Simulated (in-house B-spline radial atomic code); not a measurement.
Radial electron density of the mendelevium ion Md⁺, [Rn] 5f13 7s1. Level of theory: Dirac-Kohn-Sham RPBE, spherical fractional occupations, Fermi nucleus of rms radius 5.89206 fm; calculated with a radial B-spline atomic code at the basis-set limit.

Columns: r (bohr), 4πr²n(r) (electrons per bohr), bar.

```
0.000198    4.471 #
 0.00025    6.309 #
0.000317     8.84 ##
  0.0004    12.16 ###
0.000506    16.62 ####
 0.00064    22.49 #####
 0.00081    30.14 #######
 0.00102     39.7 #########
 0.00129    51.87 ###########
 0.00164    67.07 ###############
 0.00207    84.42 ###################
 0.00262      104 #######################
 0.00331    124.3 ###########################
 0.00419    143.4 ################################
 0.00529    158.2 ###################################
 0.00669    165.9 #####################################
 0.00846    164.8 ####################################
  0.0107    156.2 ##################################
  0.0135    146.3 ################################
  0.0171    144.5 ################################
  0.0216    157.7 ###################################
  0.0274    182.3 ########################################
  0.0346    199.2 ############################################
  0.0438    192.2 ##########################################
  0.0553    169.9 ######################################
    0.07    165.5 #####################################
  0.0885    188.9 ##########################################
   0.112    195.6 ###########################################
   0.141    158.7 ###################################
   0.179    129.8 #############################
   0.226    144.8 ################################
   0.286    139.6 ###############################
   0.362    89.29 ####################
   0.457    56.55 ############
   0.578    53.28 ############
   0.732    45.37 ##########
   0.925    30.87 #######
    1.17    19.87 ####
    1.48    11.88 ###
    1.87    5.836 #
    2.37    2.311 #
    2.99   0.9041 
    3.78   0.3919 
    4.78   0.1555 
    6.05  0.04285 
    7.65 0.006288 
    9.67 0.000414 
    12.2 1.088e-05
```

On this grid the curve has 4 maxima, near 0.00669, 0.0346, 0.112, 0.226 bohr.

The 5f5/2 radial function P(r) = rR(r), positive near the nucleus, with its small component Q(r) (sign convention: Q ≈ (P' + κP/r)/2c):

| r (bohr) | P | Q |
| --- | --- | --- |
| 0.0171 | 0.001864 | 0.002218 |
| 0.0274 | 0.008745 | 0.006655 |
| 0.0438 | 0.03648 | 0.01707 |
| 0.07 | 0.1268 | 0.03476 |
| 0.112 | 0.3315 | 0.04942 |
| 0.179 | 0.5477 | 0.03748 |
| 0.286 | 0.3486 | -0.001586 |
| 0.457 | -0.4491 | -0.02581 |
| 0.732 | -1.038 | -0.01723 |
| 1.17 | -0.8351 | -0.004898 |
| 1.87 | -0.3915 | -0.0007048 |
| 2.99 | -0.1194 | 1.232e-06 |
| 4.78 | -0.02146 | 2.327e-05 |
| 7.65 | -0.001552 | 3.026e-06 |

Timing: the run behind this took 2.6 s of wall time on one thread (processor not recorded).
